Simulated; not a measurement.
Charge is removed step by step from the 6p (averaged over the sub-levels emptied) level of Fr+, starting from [Rn]. Method: Dirac Kohn-Sham, PBE, spin-unpolarised, spherical densities, finite nucleus; Fermi nuclear charge, rms radius 5.6951 fm; computed with a radial shooting solver on a logarithmic mesh with Libxc functionals. At the starting occupation the eigenvalue is -17.713 eV. Estimate the energy to remove one whole electron from this level, the eigenvalue at the end, and how far E(n) bends from a straight line.

Answer. Delta-SCF 22.363 eV; final eigenvalue -27.127 eV; the deviation from the straight line is -1.177 eV at 0.5 electron removed, the largest on the grid computed. Slater's transition state (half an electron removed) gives 22.334 eV. Integrating minus the eigenvalue over the occupation (Janak's theorem) gives 22.363 eV. The mean slope of the eigenvalue, de/dn, is 9.41 eV per electron. Ionisation energy of Fr+ in the NIST Atomic Spectra Database: 22 eV (semi-empirical).

Beside tabulated values, note that spin-unpolarised runs miss the spin-polarisation part of the exchange energy of open shells.

Timing: 9 timed runs behind this took 0.2 to 0.23 s of wall time each (median 0.22 s), on one thread (processor not recorded).
